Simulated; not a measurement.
Born–Oppenheimer molecular dynamics of F$_{2}$GeH$_{6}$ (9 atoms, charge 0, multiplicity 1). It starts at the highest image of a converged band. Of that band: The profile has 2 maxima (images 1, 3) with wells between them (image 2): this band takes more than one step, which may be the mechanism or a detour left from its start path. Neighbouring images differ by up to 1.4 eV, so the band resolves the path poorly. A vibrational analysis at the climbing image gives 2 clearly imaginary modes (960i, 66i cm⁻¹): a point of higher order, so a lower path passes nearby.

Level of theory: RKS B3LYP-D4/def2-SVP.

| Item | Value |
| --- | --- |
| ensemble | NVE (velocity Verlet) |
| time step | 0.5 fs |
| steps asked | 200 |
| starting velocities drawn for | 100 K |
| seed | 8745 |

First frame:

```xyz
9
Properties=species:S:1:pos:R:3
Ge -0.823 0.151 -0.679
H 0.659 0.983 -0.050
H -0.861 1.536 -1.409
H -2.027 0.147 0.271
H -0.692 -0.889 -1.799
H 0.917 -0.926 1.117
F -0.033 -1.315 0.515
H 1.154 0.561 0.585
F 1.706 -0.248 1.450
```

Problem. How far do the bonds stretch over the last three quarters of this one trajectory? (Pairs bonded in most of those frames.)

Solution. 
| bond | mean (Å) | spread (Å) | shortest | longest |
| --- | --- | --- | --- | --- |
| Ge1–H3 | 1.549 | 0.035 | 1.49 | 1.62 |
| Ge1–H4 | 1.539 | 0.015 | 1.51 | 1.57 |
| Ge1–H5 | 1.545 | 0.013 | 1.52 | 1.58 |
| Ge1–F7 | 1.823 | 0.096 | 1.67 | 1.99 |
| H2–H8 | 0.766 | 0.019 | 0.74 | 0.80 |
| H6–F9 | 0.943 | 0.019 | 0.91 | 0.99 |

Mean temperature of the second half: 1494 K. The conserved energy stayed within 0.06 meV per atom of its start (net change 0.0048 meV per atom), so the integration is sound. The kinetic energy rose, since the run started high on the potential surface and went downhill. It ends in pieces (FGeH3 + FH + H2), so much of that is their flight and rotation, not heat. A run of 0.1 ps of so small a system gives no equilibrium averages. The orbitals stay closed-shell, which can raise the energy where a bond breaks towards radicals; this wasn't checked here.

Time of the run: 6.8 min on 2 threads of Intel(R) Xeon(R) Platinum 8488C (Sapphire Rapids) (shared host), peak memory 0.2 GiB.
